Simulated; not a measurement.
Trial structure: C2H4Ge2, drawn as [GeH2]1[C]2=[C]1[GeH2]2.

```xyz
8

C     -0.0100     0.1208    -0.6154
Ge    -1.7193    -0.0948     0.0777
C      0.0146    -0.1201     0.7320
Ge     1.7280     0.0916     0.0616
H     -2.6380     1.1157     0.3744
H     -2.4151    -1.4380    -0.3351
H      2.4521     1.4631     0.0544
H      2.5876    -1.1382    -0.3498
```
Charge 0, spin multiplicity 1.

Problem. What does the optimisation end at, by B3LYP (VWN5)/def2-TZVP, restricted?

Solution. After 4 energy evaluations the energy has fallen by 18.97 kJ/mol and the intended bonds are there. The end point (D2h): probably a shallow saddle point (51i cm⁻¹; another run reaches a lower structure with the same bonds). The lowest imaginary mode moves mainly C3, C1, H8, H6, H5.
Displaced along the imaginary mode, the structure relaxes by a further 0.31 kJ/mol and now the bonds are those of the previous point (now against before: another conformation, C–Ge–C–Ge torsions 21° against 0°). The end point (C2v): minimum.

Final geometry:
```xyz
8

C     -0.0393     0.3514    -0.6233
Ge    -1.7684    -0.1434     0.0412
C      0.0144     0.0720     0.7132
Ge     1.7718     0.0844    -0.0534
H     -2.7576     0.9849     0.3161
H     -2.3502    -1.5333    -0.2259
H      2.6216     1.3311     0.1723
H      2.5118    -1.2205    -0.3559
```

Another start of this set ends 323.2 kJ/mol lower at this level ([CH3][Ge]1=[Ge]=[CH]1; Cs). The multiplicity was held at 1; other spin states were not compared, and one may lie lower. Bonds are judged by distance (1.2 times the sum of covalent radii, 1.32 for bridging hydrogen, 1.5 where pieces are held stiffly; atoms across a flat four-ring of two O, N, S or halogen bridges, and doubly bridged s-block atoms, are not joined).
